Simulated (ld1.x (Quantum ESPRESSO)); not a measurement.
Pseudopotential generation for hafnium: TM semilocal, PBE, scalar-relativistic.

The input file (ld1.x (Quantum ESPRESSO) 7.5):

```
&input
   title='Hf', zed=72., rel=1, dft='PBE', iswitch=3,
   config='[Xe] 4f14 5d2 6s2 6p0',
   nld=3, rlderiv=2.40, eminld=-7.0, emaxld=5.0, deld=0.02
 /
 &inputp
   pseudotype=1, tm=.true., lloc=2,
   nlcc=.true., new_core_ps=.true., rcore=1.00,
   file_pseudopw='Hf.pp', file_wfcaegen='ae.wfc', file_wfcncgen='nc.wfc'
 /
3
5S  1  0   2.00   0.00  1.30  1.30  0.0
5P  2  1   6.00   0.00  1.95  1.95  0.0
5D  3  2   2.00   0.00  2.20  2.20  0.0
 &test
   configts(1)='5s2 5p6 5d2 6s2 6p0'
 /
```

Command:

```bash
ld1.x < Hf.in > Hf.out
```

The program printed (shortened: banner, matrices, multipoles, cross overlaps and the repeated all-electron block are left out):

```
Program LD1 v.7.5
     --------------------------- All-electron run ----------------------------

     Hf
     scalar relativistic calculation

     atomic number is 72.00
     dft =PBE   lsd =0 sic =0 latt =0  beta=0.20 tr2=1.0E-14
     Exchange-correlation= PBE
                           (   1   4   3   4   0   0   0)
     mesh =1271 r(mesh) =  99.31870 a.u. xmin = -7.00 dx = 0.01250
     1 Ry =  13.60569312 eV, c = 137.03599908

     n l     nl                  e(Ry)          e(Ha)          e(eV)
     1 0     1S 1( 2.00)     -4798.6110     -2399.3055    -65288.4286
     2 0     2S 1( 2.00)      -820.6457      -410.3228    -11165.4529
     2 1     2P 1( 6.00)      -720.5158      -360.2579     -9803.1172
     3 0     3S 1( 2.00)      -186.9869       -93.4935     -2544.0869
     3 1     3P 1( 6.00)      -157.0786       -78.5393     -2137.1631
     4 0     4S 1( 2.00)       -37.6716       -18.8358      -512.5485
     4 1     4P 1( 6.00)       -27.8617       -13.9309      -379.0778
     3 2     3D 1(10.00)      -121.7032       -60.8516     -1655.8558
     5 0     5S 1( 2.00)        -4.9256        -2.4628       -67.0155
     5 1     5P 1( 6.00)        -2.6146        -1.3073       -35.5735
     4 2     4D 1(10.00)       -15.1900        -7.5950      -206.6705
     4 3     4F 1(14.00)        -1.2373        -0.6187       -16.8347
     5 2     5D 1( 2.00)        -0.1976        -0.0988        -2.6887
     6 0     6S 1( 2.00)        -0.3754        -0.1877        -5.1082
     6 1     6P 1( 0.00)        -0.1026        -0.0513        -1.3962

     final scf error:  9.5E-15 reached in  28 iterations

     Etot =  -30156.442974 Ry,  -15078.221487 Ha, -410299.308785 eV

     Ekin =   33046.727666 Ry,   16523.363833 Ha,  449623.635342 eV
     Encl =  -74400.522534 Ry,  -37200.261267 Ha,-1012270.677782 eV
     Eh   =   11812.508265 Ry,    5906.254132 Ha,  160717.362466 eV
     Exc  =    -615.156371 Ry,    -307.578186 Ha,   -8369.628810 eV

     normalization and overlap integrals

     s(1S/1S) =  1.000000  <r> =   0.0190  <r2> =    0.0005  r(max) =   0.0120
     s(2S/2S) =  1.000000  <r> =   0.0804  <r2> =    0.0076  r(max) =   0.0679
     s(2P/2P) =  1.000000  <r> =   0.0717  <r2> =    0.0063  r(max) =   0.0556
     s(3S/3S) =  1.000000  <r> =   0.2086  <r2> =    0.0498  r(max) =   0.1917
     s(3P/3P) =  1.000000  <r> =   0.2085  <r2> =    0.0504  r(max) =   0.1893
     s(4S/4S) =  1.000000  <r> =   0.4682  <r2> =    0.2475  r(max) =   0.4375
     s(4P/4P) =  1.000000  <r> =   0.4976  <r2> =    0.2818  r(max) =   0.4599
     s(3D/3D) =  1.000000  <r> =   0.1890  <r2> =    0.0419  r(max) =   0.1550
     s(5S/5S) =  1.000000  <r> =   1.1348  <r2> =    1.4495  r(max) =   1.0109
     s(5P/5P) =  1.000000  <r> =   1.3423  <r2> =    2.0507  r(max) =   1.1599
     s(4D/4D) =  1.000000  <r> =   0.5352  <r2> =    0.3323  r(max) =   0.4716
     s(4F/4F) =  1.000000  <r> =   0.6773  <r2> =    0.5953  r(max) =   0.4542
     s(5D/5D) =  1.000000  <r> =   2.5139  <r2> =    7.9530  r(max) =   1.6876
     s(6S/6S) =  1.000000  <r> =   3.4500  <r2> =   13.5887  r(max) =   2.8888
     s(6P/6P) =  1.000000  <r> =   5.1293  <r2> =   30.7367  r(max) =   4.0484

     ------------------------ End of All-electron run ------------------------

     --------------------- Generating NC pseudopotential ---------------------

      Generating local pot.: lloc=2, matching radius rcloc =   2.2000

      Computing core charge for nlcc:

       r > 1.01 : true rho core
      Core charge pseudized with two Bessel functions
      Integrated core pseudo-charge :  22.47

      Wfc   5S  rcut= 1.314  Using Troullier-Martins method

      Wfc   5P  rcut= 1.961  Using Troullier-Martins method

     ------------------- End of pseudopotential generation -------------------

     Computing logarithmic derivative in   2.40994
     Computing logarithmic derivative in   2.40994
     Computing the partial wave expansion
     R is outside the sphere for l=    0 j= 0.00
     R is outside the sphere for l=    1 j= 0.00
       no projector for channel:   2

     ---------------------- Testing the pseudopotential ----------------------

     Hf
     scalar relativistic calculation

     atomic number is 72.00   valence charge is 12.00
     dft =PBE   lsd =0 sic =0 latt =0  beta=0.20 tr2=1.0E-14
     mesh =1271 r(mesh) =  99.31870 xmin = -7.00 dx = 0.01250

     n l     nl             e AE (Ry)        e PS (Ry)    De AE-PS (Ry)
     1 0     5S   1( 2.00)       -4.92555       -4.92559        0.00004
     2 1     5P   1( 6.00)       -2.61460       -2.61461        0.00000
     3 2     5D   1( 2.00)       -0.19761       -0.19761       -0.00000
     2 0     6S   1( 2.00)       -0.37544       -0.38468        0.00923  !
     3 1     6P   1( 0.00)       -0.10262       -0.10815        0.00553  !

     eps = 9.9E-15  iter = 18

     Etot =  -30156.442974 Ry,  -15078.221487 Ha, -410299.308785 eV
     Etotps =  -158.640936 Ry,     -79.320468 Ha,   -2158.419886 eV

     Ekin =      29.489259 Ry,      14.744630 Ha,     401.221809 eV
     Encl =    -186.993631 Ry,     -93.496816 Ha,   -2544.177964 eV
     Ehrt =      75.349471 Ry,      37.674735 Ha,    1025.181777 eV
     Ecxc =     -75.680782 Ry,     -37.840391 Ha,   -1029.689497 eV
     (Ecc =     -58.587702 Ry,     -29.293851 Ha,    -797.126292 eV)
     Epseu=      -0.805252 Ry,      -0.402626 Ha,     -10.956010 eV

     ---------------------- End of pseudopotential test ----------------------
```

ld1.x takes every shell without a wave as core, so the model core holds the 6s electrons as well and exchange and correlation see them twice. This cancels in the reference configuration, but the file is broken for other ones, and its errors say nothing about a proper core correction.

Generation and configuration tests took about 1.6 s on one core of a shared server CPU.

Transferability test of the new file with ld1.x, input:

```
&input
   title='Hf', zed=72., rel=1, dft='PBE', iswitch=2,
   config='[Xe] 4f14 5d2 6s2 6p0'
 /
 &test
   file_pseudo='Hf.pp', nconf=8,
   configts(1)='5s2 5p6 5d2 6s2 6p0',
   configts(2)='5s2 5p6 5d2 6s1 6p0',
   configts(3)='5s2 5p6 5d2 6s0 6p0',
   configts(4)='5s2 5p6 5d1 6s0 6p0',
   configts(5)='5s2 5p6 5d2 6s0 6p2',
   configts(6)='5s1 5p6 5d2 6s2 6p0',
   configts(7)='5s2 5p5 5d2 6s2 6p0',
   configts(8)='5s2 5p6 5d3 6s0 6p0'
 /
```

```bash
ld1.x < Hf.test.in > Hf.test.out
```

Pseudopotential blocks of its output, shortened (energy terms left out):

```
     ---------------------- Testing the pseudopotential ----------------------

     n l     nl             e AE (Ry)        e PS (Ry)    De AE-PS (Ry)
     1 0     5S   1( 2.00)       -4.92555       -4.92559        0.00004
     2 1     5P   1( 6.00)       -2.61460       -2.61461        0.00000
     3 2     5D   1( 2.00)       -0.19761       -0.19761       -0.00000
     2 0     6S   1( 2.00)       -0.37544       -0.38468        0.00923  !
     3 1     6P   1( 0.00)       -0.10262       -0.10815        0.00553  !

     eps = 4.7E-15  iter = 18

     Etot =  -30156.442974 Ry,  -15078.221487 Ha, -410299.308785 eV
     Etotps =  -158.640935 Ry,     -79.320468 Ha,   -2158.419884 eV

     ---------------------- End of pseudopotential test ----------------------

          ---------------------- Testing the pseudopotential ----------------------

     n l     nl             e AE (Ry)        e PS (Ry)    De AE-PS (Ry)
     1 0     5S   1( 2.00)       -5.43473       -5.45292        0.01819  !
     2 1     5P   1( 6.00)       -3.12470       -3.14159        0.01688  !
     3 2     5D   1( 2.00)       -0.67663       -0.69359        0.01696  !
     2 0     6S   1( 1.00)       -0.80664       -0.83966        0.03302  !
     3 1     6P   1( 0.00)       -0.46737       -0.49991        0.03253  !

     eps = 1.3E-15  iter = 33

     Etot =  -30155.856735 Ry,  -15077.928367 Ha, -410291.332596 eV
     Etotps =  -158.034084 Ry,     -79.017042 Ha,   -2150.163243 eV
     dEtot_ae =       0.586239 Ry
     dEtot_ps =       0.606852 Ry,   Delta E=      -0.020613 Ry

     ---------------------- End of pseudopotential test ----------------------

          ---------------------- Testing the pseudopotential ----------------------

     n l     nl             e AE (Ry)        e PS (Ry)    De AE-PS (Ry)
     1 0     5S   1( 2.00)       -6.03295       -6.07033        0.03738  !
     2 1     5P   1( 6.00)       -3.72086       -3.75559        0.03473  !
     3 2     5D   1( 2.00)       -1.22774       -1.26326        0.03552  !
     2 0     6S   1( 0.00)       -1.28626       -1.34766        0.06139  !
     3 1     6P   1( 0.00)       -0.88327       -0.95138        0.06811  !

     eps = 1.0E-15  iter = 19

     Etot =  -30154.814543 Ry,  -15077.407272 Ha, -410277.152854 eV
     Etotps =  -156.944097 Ry,     -78.472048 Ha,   -2135.333216 eV
     dEtot_ae =       1.628431 Ry
     dEtot_ps =       1.696839 Ry,   Delta E=      -0.068408 Ry

     ---------------------- End of pseudopotential test ----------------------

          ---------------------- Testing the pseudopotential ----------------------

     n l     nl             e AE (Ry)        e PS (Ry)    De AE-PS (Ry)
     1 0     5S   1( 2.00)       -6.92846       -6.97634        0.04789  !
     2 1     5P   1( 6.00)       -4.59441       -4.63864        0.04423  !
     3 2     5D   1( 1.00)       -1.99375       -2.03645        0.04270  !
     2 0     6S   1( 0.00)       -1.90796       -1.98568        0.07772  !
     3 1     6P   1( 0.00)       -1.41859       -1.51606        0.09748  !

     eps = 2.9E-15  iter = 12

     Etot =  -30153.212710 Ry,  -15076.606355 Ha, -410255.358809 eV
     Etotps =  -155.302982 Ry,     -77.651491 Ha,   -2113.004710 eV
     dEtot_ae =       3.230264 Ry
     dEtot_ps =       3.337954 Ry,   Delta E=      -0.107690 Ry

     ---------------------- End of pseudopotential test ----------------------

          ---------------------- Testing the pseudopotential ----------------------

     n l     nl             e AE (Ry)        e PS (Ry)    De AE-PS (Ry)
     1 0     5S   1( 2.00)       -5.13478       -5.12341       -0.01137  !
     2 1     5P   1( 6.00)       -2.82261       -2.81093       -0.01168  !
     3 2     5D   1( 2.00)       -0.36405       -0.35620       -0.00785  !
     2 0     6S   1( 0.00)       -0.49686       -0.50361        0.00675  !
     3 1     6P   1( 2.00)       -0.19323       -0.19182       -0.00141

     eps = 8.9E-15  iter = 25

     Etot =  -30155.865133 Ry,  -15077.932567 Ha, -410291.446864 eV
     Etotps =  -158.050966 Ry,     -79.025483 Ha,   -2150.392940 eV
     dEtot_ae =       0.577840 Ry
     dEtot_ps =       0.589970 Ry,   Delta E=      -0.012129 Ry

     ---------------------- End of pseudopotential test ----------------------

          ---------------------- Testing the pseudopotential ----------------------

     n l     nl             e AE (Ry)        e PS (Ry)    De AE-PS (Ry)
     1 0     5S   1( 1.00)       -5.85961       -5.89783        0.03822  !
     2 1     5P   1( 6.00)       -3.49574       -3.52836        0.03261  !
     3 2     5D   1( 2.00)       -0.89149       -0.90159        0.01010  !
     2 0     6S   1( 2.00)       -0.90815       -0.93447        0.02633  !
     3 1     6P   1( 0.00)       -0.52384       -0.55325        0.02942  !

     eps = 9.8E-15  iter = 16

     Etot =  -30151.071258 Ry,  -15075.535629 Ha, -410226.222867 eV
     Etotps =  -153.245638 Ry,     -76.622819 Ha,   -2085.013117 eV
     dEtot_ae =       5.371716 Ry
     dEtot_ps =       5.395298 Ry,   Delta E=      -0.023582 Ry

     ---------------------- End of pseudopotential test ----------------------

          ---------------------- Testing the pseudopotential ----------------------

     n l     nl             e AE (Ry)        e PS (Ry)    De AE-PS (Ry)
     1 0     5S   1( 2.00)       -5.80392       -5.83751        0.03360  !
     2 1     5P   1( 5.00)       -3.45279       -3.48026        0.02747  !
     3 2     5D   1( 2.00)       -0.87531       -0.88497        0.00966  !
     2 0     6S   1( 2.00)       -0.90669       -0.93157        0.02488  !
     3 1     6P   1( 0.00)       -0.52406       -0.55192        0.02786  !

     eps = 5.3E-15  iter = 18

     Etot =  -30153.427966 Ry,  -15076.713983 Ha, -410258.287510 eV
     Etotps =  -155.609045 Ry,     -77.804523 Ha,   -2117.168918 eV
     dEtot_ae =       3.015008 Ry
     dEtot_ps =       3.031890 Ry,   Delta E=      -0.016882 Ry

     ---------------------- End of pseudopotential test ----------------------

          ---------------------- Testing the pseudopotential ----------------------

     n l     nl             e AE (Ry)        e PS (Ry)    De AE-PS (Ry)
     1 0     5S   1( 2.00)       -5.28449       -5.31238        0.02789  !
     2 1     5P   1( 6.00)       -2.98489       -3.01099        0.02610  !
     3 2     5D   1( 3.00)       -0.58497       -0.61095        0.02597  !
     2 0     6S   1( 0.00)       -0.75012       -0.79222        0.04210  !
     3 1     6P   1( 0.00)       -0.43199       -0.47153        0.03954  !

     eps = 9.8E-16  iter = 23

     Etot =  -30155.708766 Ry,  -15077.854383 Ha, -410289.319378 eV
     Etotps =  -157.869643 Ry,     -78.934821 Ha,   -2147.925915 eV
     dEtot_ae =       0.734208 Ry
     dEtot_ps =       0.771292 Ry,   Delta E=      -0.037085 Ry

     ---------------------- End of pseudopotential test ----------------------
```
